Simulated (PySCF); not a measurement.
## PaCl: one state, many levels of theory

State: triplet, about 2.1 electrons in the 5f shell (Mulliken), real f orbitals that mix terms. Set-up: basis Pa ANO-RCC-VDZP, Cl ANO-RCC-VDZP; spin-free X2C with a Gaussian nucleus; PySCF 2.14. De refers to Pa (5f2 6d1 7s2) + Cl in their high-spin ground configurations, without counterpoise correction. The functionals are run spin-unrestricted. A positive dipole means Pa(−)Cl(+).

| Level | Re (Å) | ωe (cm⁻¹) | De (eV) | μ (D) |
| --- | --- | --- | --- | --- |
| UHF | 2.610 | 304 | n/a | -3.82 |
| UHF-MP2 | 2.504 | 351 | n/a | n/a |
| UHF-SCS-MP2 | 2.523 | 345 | n/a | n/a |
| PBE | 2.516 | 329 | 5.54 | -2.57 |
| BP86 | 2.520 | 328 | 5.49 | -2.56 |
| r²SCAN | 2.521 | 333 | 5.29 | -2.79 |
| PBE0 | 2.518 | 331 | 5.36 | -2.94 |

The bond length runs from 2.504 Å (UHF-MP2) to 2.610 Å (UHF). De spans 5.29 eV (r²SCAN, meta-GGA) to 5.54 eV (PBE, GGA).

Correlated steps freeze 39 core orbitals. Spin–orbit coupling is left out, which matters for elements this heavy, above all for dissociation energies. With d or f electrons several states lie close, and the lowest PBE0 determinant need not be the measured ground state.

The whole job (state search and all levels along the bond) took about 21 min on 2 threads of Arm Neoverse V2 (shared host), peak memory 2.4 GiB.
